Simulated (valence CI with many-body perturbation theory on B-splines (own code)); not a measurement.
## E1 transitions of Og85+

Computed by relativistic CI+MBPT: five valence electrons over a frozen Dirac-Fock core [Ar] 3d10, radial functions for each j: 11 s, 11 p, 10 d, 8 f, 5 g, 2 h, with the one-electron correlation potential Σ1, the two-electron term Σ2, the three-electron term Σ3, Breit, model QED; selected CI, second order for the rest, scaled by the run's own slope (own B-spline code, finite nucleus).

No measured spectrum was set against this ion. As an estimate, large intervals hold to a few tenths of a per cent, small ones and those within an open d or f shell to about a per cent. Among the levels kept, up to 2300 cm⁻¹ of a level comes from second order outside the variational space, and about a tenth of that is noise between levels of different J, which matters for small intervals. The start configuration was taken from a lighter ion of the sequence.

Lines 101 to 150 of 600 in falling wavelength, among levels below 2788.2 eV, chosen from the strongest by gf and those to the six lowest levels. Wavelengths and rates use the calculated energies. Electric multipoles are in the length gauge, E1 and E2 with the static RPA response of the core. Weak lines are less certain than strong ones. Lines between different terms over intervals too small for the method are left out, as are lines whose strength nearly cancels. The highest levels of a list are the least certain.

Levels are named by their leading jj configuration (3d3/2^4 stands for four electrons in 3d with j = 3/2), which in mixed levels can hold well under half, so a name can repeat and another be missing. Letters in brackets count levels of one name in rising energy.

| λ vac (Å) | Upper | Lower | A (s⁻¹) | S (a.u.) with core polarisation | S without |
| --- | --- | --- | --- | --- | --- |
| 51.16 | (4s 4p1/2^2 4p3/2 4f5/2) J=7/2 [b] | (4s^2 4p1/2 4p3/2 4f5/2) J=9/2 | 1.10e+11 | 5.79e-02 | 6.07e-02 |
| 51.07 | (4s 4p1/2^2 4p3/2 4f7/2) J=9/2 [b] | (4s^2 4p1/2 4p3/2 4f7/2) J=9/2 [b] | 1.52e+10 | 9.99e-03 | 1.05e-02 |
| 51.07 | (4s 4p1/2^2 4p3/2 4d5/2) J=5/2 [b] | (4s^2 4p1/2 4p3/2 4d5/2) J=7/2 [b] | 1.13e+11 | 4.46e-02 | 4.67e-02 |
| 51.02 | (4s 4p1/2^2 4p3/2 4f5/2) J=5/2 [b] | (4s^2 4p1/2 4p3/2 4f5/2) J=5/2 [b] | 2.33e+10 | 9.15e-03 | 9.58e-03 |
| 50.84 | (4s 4p1/2^2 4p3/2 4f7/2) J=7/2 [b] | (4s^2 4p1/2 4p3/2 4f7/2) J=7/2 [b] | 4.56e+10 | 2.37e-02 | 2.48e-02 |
| 50.63 | (4s 4p1/2^2 4p3/2 4f7/2) J=9/2 [b] | (4s^2 4p1/2 4p3/2 4f7/2) J=11/2 | 1.11e+11 | 7.12e-02 | 7.46e-02 |
| 50.28 | (4s 4p1/2^2 4d3/2 4d5/2) J=5/2 [b] | (4s^2 4p1/2 4d3/2 4d5/2) J=7/2 [a] | 4.93e+10 | 1.85e-02 | 1.94e-02 |
| 50.21 | (4s 4p1/2^2 4p3/2 4d5/2) J=5/2 [b] | (4s^2 4p1/2 4p3/2 4d5/2) J=5/2 [b] | 4.00e+10 | 1.50e-02 | 1.57e-02 |
| 50.13 | (4s 4p1/2^2 4p3/2^2) J=3/2 | (4s^2 4p1/2 4p3/2^2) J=5/2 | 1.29e+11 | 3.22e-02 | 3.37e-02 |
| 49.98 | (4s 4p1/2^2 4p3/2 4f7/2) J=7/2 [b] | (4s^2 4p1/2 4p3/2 4f7/2) J=5/2 [a] | 3.39e+10 | 1.67e-02 | 1.75e-02 |
| 49.83 | (4s 4p1/2^2 4p3/2 4f5/2) J=5/2 [b] | (4s^2 4p1/2 4p3/2 4f5/2) J=7/2 [a] | 7.14e+10 | 2.62e-02 | 2.74e-02 |
| 49.75 | (4s 4p1/2^2 4p3/2 4d5/2) J=7/2 [a] | (4s^2 4p1/2 4p3/2 4d5/2) J=7/2 [a] | 2.02e+10 | 9.80e-03 | 1.03e-02 |
| 49.62 | (4s 4p1/2^2 4p3/2 4d3/2) J=5/2 [b] | (4s^2 4p1/2 4p3/2 4d3/2) J=7/2 | 1.18e+11 | 4.25e-02 | 4.46e-02 |
| 49.61 | (4s 4p1/2^2 4p3/2 4f7/2) J=9/2 [b] | (4s^2 4p1/2 4p3/2 4f7/2) J=7/2 [a] | 1.16e+10 | 6.98e-03 | 7.28e-03 |
| 49.55 | (4s 4p1/2^2 4p3/2 4d5/2) J=7/2 [b] | (4s^2 4p1/2 4p3/2 4d5/2) J=9/2 | 7.51e+10 | 3.61e-02 | 3.78e-02 |
| 49.11 | (4s 4p1/2^2 4p3/2 4f7/2) J=9/2 [b] | (4s^2 4p1/2 4p3/2 4f7/2) J=9/2 [a] | 4.04e+10 | 2.36e-02 | 2.47e-02 |
| 48.97 | (4s 4p1/2^2 4p3/2 4d3/2) J=3/2 [b] | (4s^2 4p1/2 4p3/2 4d3/2) J=5/2 [a] | 6.65e+10 | 1.54e-02 | 1.61e-02 |
| 48.66 | (4s 4p1/2^2 4p3/2^2) J=1/2 | (4s^2 4p1/2 4p3/2^2) J=3/2 | 7.40e+08 | 8.42e-05 | 8.72e-05 |
| 48.45 | (4s 4p1/2^2 4p3/2 4f5/2) J=3/2 [b] | (4s^2 4p1/2 4p3/2 4f5/2) J=5/2 [a] | 4.25e+10 | 9.53e-03 | 9.97e-03 |
| 48.41 | (4s 4p1/2^2 4p3/2^2) J=3/2 | (4s^2 4p1/2 4p3/2^2) J=3/2 | 4.29e+10 | 9.61e-03 | 1.01e-02 |
| 48.35 | (4s 4p1/2^2 4p3/2 4f7/2) J=5/2 [b] | (4s^2 4p1/2 4p3/2 4f7/2) J=7/2 [a] | 2.00e+10 | 6.70e-03 | 7.01e-03 |
| 47.68 | (4s 4p1/2^2 4p3/2 4d3/2) J=1/2 [b] | (4s^2 4p1/2 4p3/2 4d3/2) J=3/2 [a] | 9.40e+10 | 1.01e-02 | 1.05e-02 |
| 47.58 | (4s 4p1/2^2 4p3/2 4d5/2) J=7/2 [b] | (4s^2 4p1/2 4p3/2 4d5/2) J=7/2 [a] | 3.55e+10 | 1.51e-02 | 1.58e-02 |
| 45.85 | (4s 4p1/2^2 4d3/2 4f5/2) J=7/2 [a] | (4s 4p1/2^2 4p3/2 4f5/2) J=7/2 [b] | 1.82e+10 | 6.91e-03 | 7.20e-03 |
| 42.53 | (4s 4p1/2^2 4d3/2^2) J=3/2 | (4s 4p1/2^2 4p3/2 4d3/2) J=5/2 [b] | 7.43e+10 | 1.13e-02 | 1.18e-02 |
| 42.51 | (4s 4p1/2^2 4d3/2 4f5/2) J=5/2 [a] | (4s 4p1/2^2 4p3/2 4f5/2) J=3/2 [b] | 4.08e+10 | 9.28e-03 | 9.65e-03 |
| 41.89 | (4s 4p1/2^2 4d3/2 4f5/2) J=5/2 [b] | (4s 4p1/2^2 4p3/2 4f5/2) J=7/2 [b] | 2.94e+10 | 6.41e-03 | 6.66e-03 |
| 41.22 | (4s 4p1/2^2 4d3/2 4d5/2) J=5/2 [a] | (4s 4p1/2^2 4p3/2 4d5/2) J=7/2 [b] | 3.64e+10 | 7.55e-03 | 7.85e-03 |
| 40.87 | (4s^2 4p1/2 4d3/2 4f7/2) J=7/2 [a] | (4s^2 4p1/2 4p3/2 4f7/2) J=5/2 [b] | 3.05e+10 | 8.22e-03 | 8.52e-03 |
| 40.50 | (4s^2 4p1/2 4d3/2 4f7/2) J=5/2 [a] | (4s^2 4p1/2 4p3/2 4f7/2) J=3/2 | 4.03e+10 | 7.92e-03 | 8.21e-03 |
| 40.10 | (4s 4p1/2^2 4d3/2^2) J=5/2 | (4s 4p1/2^2 4p3/2 4d3/2) J=3/2 [b] | 6.50e+10 | 1.24e-02 | 1.29e-02 |
| 39.78 | (4s^2 4p1/2 4p3/2 4d3/2) J=5/2 [a] | (4s^2 4p1/2 4p3/2^2) J=5/2 | 5.61e+10 | 1.05e-02 | 1.09e-02 |
| 39.73 | (4s^2 4p1/2 4d3/2 4f7/2) J=9/2 [a] | (4s^2 4p1/2 4p3/2 4f7/2) J=9/2 [b] | 3.42e+10 | 1.06e-02 | 1.10e-02 |
| 39.52 | (4s^2 4p1/2 4d3/2 4f7/2) J=7/2 [a] | (4s^2 4p1/2 4p3/2 4f7/2) J=9/2 [b] | 3.01e+10 | 7.35e-03 | 7.63e-03 |
| 39.52 | (4s^2 4p1/2 4d3/2 4f7/2) J=9/2 [a] | (4s^2 4p1/2 4p3/2 4f7/2) J=7/2 [b] | 3.76e+10 | 1.15e-02 | 1.19e-02 |
| 39.49 | (4s^2 4p1/2 4p3/2 4d3/2) J=3/2 [a] | (4s^2 4p1/2 4p3/2^2) J=5/2 | 5.04e+10 | 6.13e-03 | 6.38e-03 |
| 39.49 | (4s 4p1/2^2 4d3/2 4d5/2) J=7/2 [b] | (4s 4p1/2^2 4p3/2 4d5/2) J=7/2 [b] | 2.98e+10 | 7.24e-03 | 7.53e-03 |
| 39.46 | (4s^2 4p1/2 4d3/2 4f7/2) J=9/2 [a] | (4s^2 4p1/2 4p3/2 4f7/2) J=11/2 | 1.97e+10 | 5.99e-03 | 6.21e-03 |
| 39.30 | (4s^2 4p1/2 4d3/2 4d5/2) J=7/2 [a] | (4s^2 4p1/2 4p3/2 4d5/2) J=5/2 [a] | 2.47e+10 | 5.92e-03 | 6.14e-03 |
| 39.27 | (4s 4p1/2^2 4d3/2 4f5/2) J=7/2 [b] | (4s 4p1/2^2 4p3/2 4f5/2) J=5/2 [b] | 3.88e+10 | 9.27e-03 | 9.65e-03 |
| 39.04 | (4s 4p1/2^2 4d3/2 4d5/2) J=7/2 [a] | (4s 4p1/2^2 4p3/2 4d5/2) J=5/2 [a] | 2.87e+10 | 6.75e-03 | 7.01e-03 |
| 39.04 | (4s 4p1/2^2 4p3/2 4d3/2) J=3/2 [b] | (4s 4p1/2^2 4p3/2^2) J=3/2 | 7.52e+10 | 8.84e-03 | 9.20e-03 |
| 39.03 | (4s 4p1/2^2 4d3/2 4f5/2) J=7/2 [a] | (4s 4p1/2^2 4d3/2 4d5/2) J=7/2 [b] | 6.04e+10 | 1.42e-02 | 1.47e-02 |
| 38.73 | (4s 4p1/2^2 4p3/2 4d3/2) J=5/2 [a] | (4s 4p1/2^2 4p3/2^2) J=5/2 | 4.23e+10 | 7.27e-03 | 7.54e-03 |
| 38.73 | (4s^2 4p1/2 4d3/2 4f7/2) J=5/2 [a] | (4s^2 4p1/2 4p3/2 4f7/2) J=7/2 [b] | 4.51e+10 | 7.75e-03 | 8.05e-03 |
| 38.69 | (4s^2 4p1/2 4p3/2 4d3/2) J=5/2 [a] | (4s^2 4p1/2 4p3/2^2) J=3/2 | 2.06e+08 | 3.53e-05 | 3.73e-05 |
| 38.63 | (4s 4p1/2^2 4p3/2 4d3/2) J=3/2 [a] | (4s 4p1/2^2 4p3/2^2) J=5/2 | 8.91e+10 | 1.01e-02 | 1.05e-02 |
| 38.63 | (4s^2 4p1/2 4d3/2 4f7/2) J=11/2 | (4s^2 4p1/2 4p3/2 4f7/2) J=9/2 [b] | 3.43e+10 | 1.17e-02 | 1.21e-02 |
| 38.58 | (4s 4p1/2^2 4d3/2 4f5/2) J=7/2 [b] | (4s 4p1/2^2 4p3/2 4f5/2) J=9/2 | 3.26e+10 | 7.39e-03 | 7.66e-03 |
| 38.57 | (4s^2 4p1/2 4p3/2 4f5/2) J=7/2 [a] | (4s^2 4p1/2 4p3/2 4d5/2) J=7/2 [b] | 2.93e+10 | 6.65e-03 | 6.89e-03 |

A run of the calculation behind this needed 4.3 min (wall time) on one thread of Arm Neoverse V1. The host was shared with other jobs.
